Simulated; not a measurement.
`CO[SiH2][SiH2]O` + `C=C[SiH2][SnH3]` → `C=C[SiH2][SiH2]O` + `CO[SiH2][SnH3]`  (redistribution)

Gas-phase electronic energies from the program, PBE0-D4/def2-TZVP geometries. CCSD(T)/CBS adds triple-zeta CCSD(T) − MP2 to the extrapolated MP2 energy (def2 sets, frozen cores). DFT in def2-TZVPP. def2 core potentials past Kr. For Sn outer-core shells are correlated without core-valence functions, which leaves a few kJ/mol of doubt a bond. Each species was taken in one conformer, which may not be the lowest.

`CO[SiH2][SiH2]O`:

Z-matrix (Å, degrees):
```
C
O 1 1.411
H 1 1.096 2 111.2
H 1 1.091 2 108.5 3 -119.4
H 1 1.096 2 111.2 3 121.3
Si 2 1.660 1 122.7 3 -60.7
Si 6 2.353 2 99.1 1 179.8
H 6 1.493 2 110.1 1 -58.7
H 6 1.493 2 110.0 1 58.5
O 7 1.652 6 104.1 2 -2.6
H 7 1.488 6 112.5 2 -121.9
H 7 1.489 6 112.2 2 116.9
H 10 0.962 7 113.3 6 2.5
```

`C=C[SiH2][SnH3]`:

```xyz
12

C    -1.090   -0.022   -2.151
C     0.043    0.058   -1.458
Si    0.190    0.954    0.166
Sn    0.633   -0.709    2.070
H    -2.003    0.462   -1.812
H    -1.157   -0.570   -3.086
H     0.923   -0.450   -1.849
H    -1.077    1.689    0.429
H     1.315    1.929    0.129
H     2.005   -1.670    1.726
H    -0.698   -1.760    2.281
H     0.915    0.089    3.555
```

`C=C[SiH2][SiH2]O`:

Z-matrix (Å, degrees):
```
Si
C 1 1.861
Si 1 2.342 2 110.4
H 1 1.490 2 110.8 3 120.6
H 1 1.491 2 109.1 3 -119.8
C 2 1.330 1 123.6 3 115.1
H 2 1.089 1 118.1 3 -63.0
O 3 1.657 1 106.1 2 55.9
H 3 1.494 1 111.6 2 177.0
H 3 1.494 1 110.8 2 -64.5
H 6 1.087 2 121.8 1 1.6
H 6 1.087 2 122.1 1 -178.4
H 8 0.958 3 117.6 1 -178.8
```

`CO[SiH2][SnH3]`:

```xyz
12

C    -0.830    0.803   -1.672
O    -0.543    1.421   -0.440
Si    0.653    0.899    0.562
Sn    0.272   -1.524    1.350
H     0.035    0.826   -2.345
H    -1.137   -0.242   -1.537
H    -1.651    1.345   -2.143
H     0.652    1.829    1.717
H     1.978    0.969   -0.123
H     0.251   -2.625    0.042
H    -1.209   -1.694    2.186
H     1.528   -2.008    2.403
```

```
             level  ΔE (kJ/mol)
           PBE0-D4          3.6
           ωB97M-V          4.1
               PBE          4.0
            r2SCAN          4.1
              PBE0          3.8
SCS-MP2/def2-TZVPP          3.8
SCS-MP2/def2-QZVPP          3.7
     MP2/CBS(def2)          4.5
```

**Question.** What does CCSD(T)/CBS give? (Estimate.)

**Answer.** The calculation gave: +3.8 kJ/mol. The listed levels differ from it by -0.2, 0.3, 0.2, 0.3, 0.0, 0.0, -0.1, 0.7 kJ/mol.

Largest T1 diagnostic among the species: 0.013.

CCSD(T)/CBS has its own doubt, a few kJ/mol and more with outer-core shells, so smaller differences from it don't rank the levels.

Wall times of runs on species here (12 to 13 atoms): PBE0-D4/def2-TZVPP single point (4 runs), 2.2 to 2.9 s each; B97M-V/def2-TZVPP single point, 6.5 s; wB97M-V/def2-TZVPP single point (4 runs), 7 to 11 s each; PBE0-D4/def2-TZVP relaxation (4 runs), 23 to 56 s each; CCSD(T)/def2-TZVPP single point (4 runs), 64 s to 3.4 min each; PBE0-D4/def2-TZVP vibrational analysis, 2.4 min. They ran on 4 threads of various Arm Neoverse and Intel Xeon processors. The hosts were shared with other jobs. The program was a development build.
